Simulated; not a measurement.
Values are calculated unless marked as measured or tabulated.
Species: Cm2+. Configuration: [Rn] 5f8. Code: a radial shooting solver on a logarithmic mesh with Libxc functionals. Model: Dirac Kohn-Sham, PBE, spin-unpolarised, spherical densities, finite nucleus; open shells are shared between the two j in proportion to 2j + 1; Fermi nuclear charge, rms radius 5.8153 fm.

Normalised radial functions P(r) = r R(r) (large component), r in bohr:

```
   r/bohr * 6s1/2 (the largest magnitude, 0.995, reaches the edge; | marks zero)
0.0007045                             | *
0.0009471                             | *
 0.001273                             | *
 0.001698                             |  *
 0.002283                             |  *
  0.00307                             |   *
 0.004128                             |   *
 0.005549                             |   *
 0.007461                             |  *
  0.01003                             | *
  0.01338                             *
  0.01799                           * |
  0.02418                         *   |
  0.03251                       *     |
  0.04371                         *   |
  0.05877                             *
  0.07902                             |     *
   0.1054                             |       *
   0.1417                             | *
   0.1905                     *       |
   0.2561                   *         |
   0.3444                             | *
    0.463                             |              *
   0.6225                             |         *
   0.8302                  *          |
    1.116  *                          |
    1.501    *                        |
    2.018                *            |
    2.713                         *   |
    3.647                            *|
    4.903                             *
```

6s1/2: eigenvalue -66.046 eV, 5 radial nodes at r = 0.0142, 0.0592, 0.152, 0.334, 0.718 bohr, <r> = 1.36 bohr, 90 % of the charge inside 1.94 bohr.

The run behind this took 0.18 s of wall time on one thread (processor not recorded).
